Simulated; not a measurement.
All-electron atom: Ge XVII in [Ne] 3s2 3p2 3d2 (not the ground configuration).

Calculated with a radial shooting solver on a logarithmic mesh with Libxc functionals: scalar-relativistic Kohn-Sham, r2SCAN, spin-polarised, spherical densities, finite nucleus; open shells are filled with parallel spins first; meta-GGA in the generalised Kohn-Sham scheme; Fermi nuclear charge, rms radius 4.0742 fm.

Energy parts (eV):
total: -53383.978
kinetic: 54432.978
electron-nucleus: -118902.064
Hartree: 12763.263
exchange-correlation: -1678.155

Orbitals (lengths in bohr, moments of r in powers of bohr):
[
 {"orbital": "1s up", "occ.": "1", "eigenvalue (eV)": "-11581.32", "<r^2>": "0.002974", "<1/r>": "32.38", "<r^4>": "0.00002279"},
 {"orbital": "1s down", "occ.": "1", "eigenvalue (eV)": "-11578.33", "<r^2>": "0.002973", "<1/r>": "32.38", "<r^4>": "0.00002277"},
 {"orbital": "2s up", "occ.": "1", "eigenvalue (eV)": "-1955.669", "<r^2>": "0.05108", "<1/r>": "7.174", "<r^4>": "0.004488"},
 {"orbital": "2s down", "occ.": "1", "eigenvalue (eV)": "-1949.496", "<r^2>": "0.05076", "<1/r>": "7.189", "<r^4>": "0.004416"},
 {"orbital": "2p up", "occ.": "3", "eigenvalue (eV)": "-1782.910", "<r^2>": "0.04050", "<1/r>": "7.014", "<r^4>": "0.003266"},
 {"orbital": "2p down", "occ.": "3", "eigenvalue (eV)": "-1776.424", "<r^2>": "0.04027", "<1/r>": "7.024", "<r^4>": "0.003213"},
 {"orbital": "3s up", "occ.": "1", "eigenvalue (eV)": "-653.8780", "<r^2>": "0.3330", "<1/r>": "2.678", "<r^4>": "0.1635"},
 {"orbital": "3s down", "occ.": "1", "eigenvalue (eV)": "-635.0919", "<r^2>": "0.3395", "<1/r>": "2.640", "<r^4>": "0.1704"},
 {"orbital": "3p up", "occ.": "2", "eigenvalue (eV)": "-597.9541", "<r^2>": "0.3291", "<1/r>": "2.581", "<r^4>": "0.1655"},
 {"orbital": "3p down", "occ.": "0", "eigenvalue (eV)": "-579.1393", "<r^2>": "0.3358", "<1/r>": "2.550", "<r^4>": "0.1730"},
 {"orbital": "3d up", "occ.": "2", "eigenvalue (eV)": "-514.4950", "<r^2>": "0.2830", "<1/r>": "2.415", "<r^4>": "0.1358"},
 {"orbital": "3d down", "occ.": "0", "eigenvalue (eV)": "-496.4020", "<r^2>": "0.2866", "<1/r>": "2.412", "<r^4>": "0.1405"},
 {"orbital": "4s up", "occ.": "0", "eigenvalue (eV)": "-307.6225", "<r^2>": "1.306", "<1/r>": "1.333", "<r^4>": "2.356"},
 {"orbital": "4s down", "occ.": "0", "eigenvalue (eV)": "-292.6118", "<r^2>": "1.268", "<1/r>": "1.379", "<r^4>": "2.264"},
 {"orbital": "4p up", "occ.": "0", "eigenvalue (eV)": "-286.5669", "<r^2>": "1.364", "<1/r>": "1.285", "<r^4>": "2.604"},
 {"orbital": "4p down", "occ.": "0", "eigenvalue (eV)": "-270.5289", "<r^2>": "1.323", "<1/r>": "1.336", "<r^4>": "2.514"}
]

The highest occupied level is 3d up at -514.50 eV. The configuration is held as typed, so some empty levels lie below it. Summed over all electrons, <r^2> = 2.247 bohr^2, which gives a Langevin (diamagnetic) susceptibility term of -1.78 x 10^-6 cm^3/mol. The electron density at the nucleus is 3.225e+04 e/bohr^3 (large components only). The density falls to 0.001 e/bohr^3 at r = 1.41 bohr. Spin moment in Bohr magnetons: 4.

Run time: the calculation behind this took 0.15 s on one thread (processor not recorded).
